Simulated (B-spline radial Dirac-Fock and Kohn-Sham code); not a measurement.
# Magnetic form factor of the 5f shell of Lr²²⁺

System: lawrencium as Lr²²⁺ in the configuration [Xe] 4f14 5d10 5f1 6s2.

Input file task.json (cfg lists n, l and occupation; rrms is the nuclear radius in fm):

```json
{"items": [{
  "Z": 103,
  "q": 22,
  "cfg": [[1, 0, 2], [2, 0, 2], [2, 1, 6], [3, 0, 2], [3, 1, 6], [3, 2, 10], [4, 0, 2], [4, 1, 6], [4, 2, 10], [4, 3, 14], [5, 0, 2], [5, 1, 6], [5, 2, 10], [5, 3, 1], [6, 0, 2]],
  "A": 266,
  "rrms": 5.9465,
  "do": ["scatter"],
  "s": [0.0, 0.08, 0.09, 0.12, 0.14, 0.17, 0.21, 0.26, 0.32, 0.39, 0.48, 0.58, 0.71, 0.87, 1.06, 1.3, 1.59, 1.95, 2.39, 2.92, 3.57, 4.37, 5.35],
  "pz": [0, 0.1, 0.14, 0.21, 0.3, 0.43, 0.61, 0.88, 1.3, 1.8, 2.6, 3.7, 5.3, 7.7, 11.0, 16.0, 23.0, 33.0, 47.0, 67.0, 97.0],
  "hv_scatter": [1000, 2000, 5000, 30000, 100000, 200000, 500000, 1000000]
}]}
```

Command: `python xray_run.py task.json out`

Model: configuration-average Dirac-Fock orbitals. Program: a radial B-spline solver. ⟨j_K⟩ is the integral of the 5f radial density with the spherical Bessel function j_K(4πsr), s = sin θ/λ.

Hund's rules give S = 1/2, L = 3, J = 5/2 for 5f1, so g = 0.857, and the dipole approximation is F = ⟨j0⟩ + C₂⟨j2⟩ with C₂ = (2 − g)/g = 1.333.

```csv
s (Å⁻¹),⟨j0⟩,⟨j2⟩,⟨j4⟩,⟨j6⟩,F (dipole)
0,1.0000,0.0000,0.0000,0.0000,1.0000
0.08,0.9719,0.0112,0.0000,0.0000,0.9868
0.09,0.9646,0.0141,0.0001,0.0000,0.9833
0.12,0.9378,0.0246,0.0002,0.0000,0.9706
0.14,0.9162,0.0330,0.0004,0.0000,0.9602
0.17,0.8786,0.0474,0.0009,0.0000,0.9418
0.21,0.8201,0.0693,0.0019,0.0000,0.9125
0.26,0.7362,0.0995,0.0043,0.0001,0.8690
0.32,0.6256,0.1369,0.0091,0.0003,0.8082
0.39,0.4919,0.1774,0.0179,0.0010,0.7285
0.48,0.3291,0.2169,0.0343,0.0030,0.6183
0.58,0.1786,0.2374,0.0576,0.0074,0.4951
0.71,0.0474,0.2259,0.0900,0.0176,0.3486
0.87,-0.0201,0.1705,0.1198,0.0364,0.2072
1.06,-0.0163,0.0892,0.1279,0.0611,0.1027
1.3,0.0241,0.0178,0.1004,0.0810,0.0479
1.59,0.0481,-0.0069,0.0495,0.0776,0.0389
```

Radial moments of the shell: ⟨r²⟩ = 0.6027, ⟨r⁴⟩ = 0.5328, ⟨r⁶⟩ = 0.6338 in powers of bohr.

Values without a named source are computed, but for edge energies of neutral atoms, which are taken from tables.
